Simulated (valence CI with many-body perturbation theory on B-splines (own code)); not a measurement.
The numbers below are computed, except where a source is named.
Sensitivity of CI+MBPT for Md96+

Method: relativistic CI+MBPT: three valence electrons over a frozen Dirac-Fock core [He], a basis of 6 s, 6 p, 5 d, 3 f, 1 g functions for each j, with the one-electron correlation potential Σ1 (screened to all orders), the two-electron term Σ2, the three-electron term Σ3, Breit, model QED; selected single and double excitations, second order for the rest, scaled by the run's own slope (own B-spline code, finite nucleus).

The last digits are not significant, and no measured levels were compared; by estimate large intervals hold to a few tenths of a per cent, small ones and those within an open d or f shell to about a per cent.

The reference run has the lowest level (2s^2 2p1/2) J=1/2 and an ionisation energy of 40132.7 eV. Its largest variational space holds 3108 state functions.

Levels are named by their leading jj configuration (3d3/2^4 stands for four electrons in 3d with j = 3/2), which in mixed levels can hold well under half, so a name can repeat and another be missing. Letters in brackets count levels of one name in rising energy.

Reference levels: (2s 2p1/2^2) J=1/2 478, (2s^2 2p3/2) J=3/2 6541, (2s 2p1/2 2p3/2) J=3/2 [a] 6875, (2s 2p1/2 2p3/2) J=5/2 6916, (2s 2p1/2 2p3/2) J=3/2 [b] 7041, (2s 2p1/2 2p3/2) J=1/2 7044, (2p1/2^2 2p3/2) J=3/2 7525, (2s 2p3/2^2) J=5/2 13438, (2s 2p3/2^2) J=1/2 13611, (2s 2p3/2^2) J=3/2 13613, (2p1/2 2p3/2^2) J=3/2 13983, (2p1/2 2p3/2^2) J=5/2 14000 eV.

(1) Rank these changes by the mean size of the shift of these levels, smallest first.
A. Breit term on → off; QED terms on → off
B. box radius (bohr) 0.60173 → 0.39
C. logarithmic knot step 0.27 → 0.4
D. natural orbitals for correlation on → off

## Answers

(1) B (29 cm⁻¹), C (200 cm⁻¹), D (8800 cm⁻¹), A (880000 cm⁻¹).

Run times: 5 timed runs behind this took 6.3 to 8.4 s of wall time each (median 7.5 s), on one thread of Intel Xeon Platinum 8259CL (Skylake/Cascade Lake). The hosts were shared with other jobs, which can slow a run.
